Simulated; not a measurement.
Results of a calculation; reference values are marked as such.
Question: The mean radii <r> (bohr) of the occupied orbitals of an atom or ion are listed with their occupations. Code: a radial shooting solver on a logarithmic mesh with Libxc functionals. Model: Dirac Kohn-Sham, PW91, spin-unpolarised, spherical densities, point nucleus.

orbital  occ.      <r>
1s1/2       2  0.01278
2s1/2       2  0.05281
2p1/2       2  0.04253
2p3/2       4  0.05333
3s1/2       2   0.1378
3p1/2       2   0.1292
3p3/2       4   0.1486
3d3/2       4   0.1278
3d5/2       6   0.1334
4s1/2       2   0.2984
4p1/2       2   0.2961
4p3/2       4   0.3337
4d3/2       4   0.3287
4d5/2       6   0.3397
4f5/2       6   0.3250
4f7/2       8   0.3303
5s1/2       2   0.6133
5p1/2       2   0.6348
5p3/2       4   0.7142
5d3/2       4   0.7878
5d5/2       6   0.8150
6s1/2       2    1.325
6p1/2       2    1.457
6p3/2       4    1.665
5f5/2       6    1.141

Name the element and its charge. Open shells, if any, fill j = l - 1/2 first.

Answer: Z = 96, curium, charge +4: Cm4+ in [Rn] 5f6. The 1s radius gives Z: for a bare nucleus <r> = (2 gamma + 1)/(2Z) with gamma = sqrt(1 - (Z/c)^2), 0.01264 bohr for Z = 96, and screening makes it slightly larger (0.01278 here). The occupations add up to 92, and the charge is Z minus that.

Cost: the calculation behind this needed 0.29 s on one thread (processor not recorded).
